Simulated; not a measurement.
**CH3ClSi3: where a starting geometry ends**

The starting geometry of this gas-phase singlet was optimised with GFN2-xTB.

```xyz
8

C    -0.0613   -0.0818    0.3010
Cl    1.9723   -1.1265    2.4532
Si    0.0200    1.5010    1.1186
Si   -1.1990   -0.0284   -1.1963
Si    0.8363   -1.6244    0.7949
H    -1.6150    1.4325   -1.1044
H    -0.0122   -2.7374    1.2420
H     1.8022   -2.1292   -0.1891
```

**Question.** Predict what becomes of its bonds when it is optimised with PBE0-D3(BJ)/def2-SVP.

**Answer.** A new bond forms, giving a structure with H6 bridging Si3 and Si4, given below by its coordinates. Distances that change by over a tenth: Si3–Si4 (3.03 → 2.54 Å), Si4–H6 (1.52 → 1.71 Å). Contacts that close: Si3–H6 (2.76 → 1.70 Å).

The energy falls by 0.91 eV over 9 steps:

| step | E − E(last) (eV) |
| --- | --- |
| 1 | 0.914 |
| 2 | 0.560 |
| 3 | 0.255 |
| 4 | 0.034 |
| 5 | 0.019 |
| 6 | 0.010 |
| 7 | 0.004 |
| 8 | 0.000 |
| 9 | 0.000 |

Final geometry (Å):

```xyz
8

C    -0.1044   -0.2675    0.1538
Cl    1.9551   -1.0197    2.4896
Si   -0.2720    1.4359    0.6764
Si   -1.2331    0.0227   -1.1984
Si    0.8757   -1.6584    0.8267
H    -1.3392    1.6332   -0.6338
H    -0.0011   -2.7769    1.2753
H     1.8623   -2.1636   -0.1697
```

Frequencies at the end are all real (lowest 29 cm⁻¹). Run with an electronic-structure code, 20 s on 2 threads of Arm Neoverse V1, on a shared host.
